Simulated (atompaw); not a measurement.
Zn PAW (atompaw): all-electron and pseudo phase curves

- Element: zinc
- Generator: atompaw 4.2.0.5
- Type: PAW
- Functional: PBE
- Relativity: scalar-relativistic
- Frozen core: [Ne] 3s2
- Valence charge: 18
- Reference configuration: 3p6 3d10 4s2 4p0
- Partial waves: 4s (bound): rc 1.75 bohr; 4s channel at 0.25 Ry: rc 1.75 bohr; 3p (bound): rc 1.15 bohr; 4p (bound, empty): rc 1.75 bohr; 3d (bound): rc 1.75 bohr; 3d channel at -0.15 Ry: rc 1.20 bohr
- Local potential: troulliermartins scheme with l = 3 at 0 Ry, radius 1.45 bohr
- Core correction: smooth core density matched at 1.25 bohr
- Augmentation charge: sinc compensation charge, radius 1.35 bohr; PAW radius 1.75 bohr; waves and projectors: custom polynom vanderbiltortho

The phase is arctan(r·u′/u) with u = r·R(r), unwrapped; energies in Ry, scanned from -8 to 5 Ry. A pole is an energy at which the radial function vanishes at the test radius. The pseudo phase is shifted by a multiple of π to meet the all-electron one at the reference energy, and phase errors are pseudo minus all-electron; the curves can meet again beyond the range given. Levels narrower than the energy grid can be missing from the lists of poles.

```csv
channel,radius (bohr),reference energy (Ry),"poles, all-electron","poles, pseudo",unbroken range about the reference energy with phases within 0.05 rad,phase error 1 Ry above the reference energy (rad)
s,1.75,-0.44,none,none,the whole range,+0.000
p,1.75,-0.08,-6.01,-6.01,the whole range,+0.001
d,1.75,-0.75,-0.33,-0.33,below 3.6,+0.000
```

Note: ghost state, extra bound levels that the all-electron valence spectrum of the same l lacks: s at -145.5 eV. A true bound ghost makes a file unfit for plane-wave use.

Phases in the p channel:

| E (Ry) | all-electron | pseudo |
| --- | --- | --- |
| -8.00 | 1.338 | 1.338 |
| -7.52 | 1.321 | 1.321 |
| -7.04 | 1.290 | 1.290 |
| -6.56 | 1.188 | 1.188 |
| -6.08 | -1.471 | -1.471 |
| -5.60 | -1.730 | -1.730 |
| -5.12 | -1.777 | -1.777 |
| -4.64 | -1.804 | -1.804 |
| -4.16 | -1.825 | -1.825 |
| -3.68 | -1.847 | -1.847 |
| -3.20 | -1.869 | -1.869 |
| -2.72 | -1.895 | -1.895 |
| -2.24 | -1.925 | -1.925 |
| -1.76 | -1.962 | -1.962 |
| -1.28 | -2.009 | -2.009 |
| -0.80 | -2.071 | -2.071 |
| -0.32 | -2.157 | -2.157 |
| 0.16 | -2.282 | -2.282 |
| 0.64 | -2.475 | -2.475 |
| 1.12 | -2.781 | -2.780 |
| 1.60 | -3.219 | -3.216 |
| 2.08 | -3.673 | -3.668 |
| 2.56 | -4.005 | -4.000 |
| 3.04 | -4.216 | -4.212 |
| 3.52 | -4.352 | -4.347 |
| 4.00 | -4.444 | -4.440 |
| 4.48 | -4.511 | -4.506 |
| 4.96 | -4.561 | -4.556 |

Timing: the atompaw run behind this needed 5.7 s of wall time on one thread (processor not recorded).
